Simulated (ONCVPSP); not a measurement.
# Hardness and transferability of assorted potentials

Generated with ld1.x 7.5 (TM, RRKJ, ultrasoft, PAW), atompaw 4.2 or ONCVPSP 4.0.1. The cutoff is in Ry: for ld1.x and atompaw files where the sum of valence levels is converged to 10 mRy in a Bessel basis, for ONCV files where the hardest occupied wave has 1 mHa per electron of residual kinetic energy. The error is the largest all-electron minus pseudo excitation energy over each file’s own four to seven test configurations (ionisations up to +4, promotions, holes and added fractions of an electron), all of which were solved. The labels leave out finer settings (local radius, basis sizes, second energies), which also bear on the numbers. Spin-polarised tests are not counted. The rows are a selection from randomly drawn settings: files with unsolved tests, undetermined cutoffs or missed reference levels are left out.

A true bound ghost makes a file unfit for plane-wave use even where its test errors are small: the radial tests pick states by their node count and pass the ghost by.

```csv
element,potential,cutoff (Ry),largest error (meV),bound ghosts
N,"ONCV, revPBE, scalar-relativistic, rc 0.85/1.60/1.60 (spd), local smoothed, core correction yes, reference 2s2 2p1.5, qcut 8/10.8/6.8, projectors 1/2/2",61,+41,none
P,"ONCV, PBEsol, scalar-relativistic, rc 1.00/0.75 (sp), local smoothed, core correction no, reference 2s2 2p6 3s2 3p3, qcut 9.6/22.6, projectors 3/2",356,+183,none
Cl,"ONCV, BLYP, scalar-relativistic, rc 1.25/1.55/1.35 (spd), local smoothed, core correction yes, reference 3s2 3p5, qcut 5.1/5.9/7.2, projectors 2/2/2",50,+59,none
As,"ONCV, PW91, fully relativistic, rc 0.85/1.15/1.05 (spd), local smoothed, core correction yes, reference 3s2 3p6 3d10 4s2 4p2, qcut 13.7/11.7/13.6, projectors 2/2/1",167,+137,none
Nb,"ONCV, PBEsol, scalar-relativistic, rc 2.05/1.80/1.80 (spd), local smoothed, core correction no, reference 4s2 4p6 4d3 5s2, qcut 6/6.4/4.7, projectors 2/2/2",84,-8.7,none
Ru,"ONCV, PBE, scalar-relativistic, rc 1.40/1.90/2.05 (spd), local smoothed, core correction yes, reference 4s2 4p6 4d7 5s1, qcut 7.7/5.6/7.7, projectors 2/2/2",47,-46,none
Ce,"ONCV, PBE, scalar-relativistic, rc 2.05/2.60/2.90 (spd), local smoothed, core correction yes, reference 5s2 5p6 5d1 6s2, qcut 5.8/5.4/5.1, projectors 2/2/3",23,-24,none
```

Problem. Fill in the row for Ac: ONCV, PBE, scalar-relativistic, rc 2.75/2.15/4.00/4.10 (spdf), local smoothed, core correction yes, reference 6s2 6p6 6d1 7s1.75, qcut 4/3.3/4.7/2.3, projectors 3/1/2/3.

Solution. cutoff 38 Ry, largest error +239 meV, bound ghosts: none.

Problem. Fill in the row for Co: ONCV, PBE, scalar-relativistic, rc 1.75/0.75/1.70/1.55 (spdf), local smoothed, core correction no, reference 3p6 3d7 4s2, qcut 3.5/11/9.5/7.5, projectors 2/2/1/2.

Solution. cutoff 116 Ry, largest error +93 meV, bound ghosts: s.

Problem. Fill in the row for Se: ONCV, LDA (Perdew-Zunger), scalar-relativistic, rc 1.05/0.80/0.90 (spd), local smoothed, core correction yes, reference 3s2 3p6 3d10 4s2 4p3.75, qcut 10.3/19/15.9, projectors 2/2/1.

Solution. cutoff 227 Ry, largest error -3.7 meV, bound ghosts: none.

Cost: 10 timed runs behind this took 4.1 to 8.2 s of wall time each (median 6.1 s), on one thread (processor not recorded).
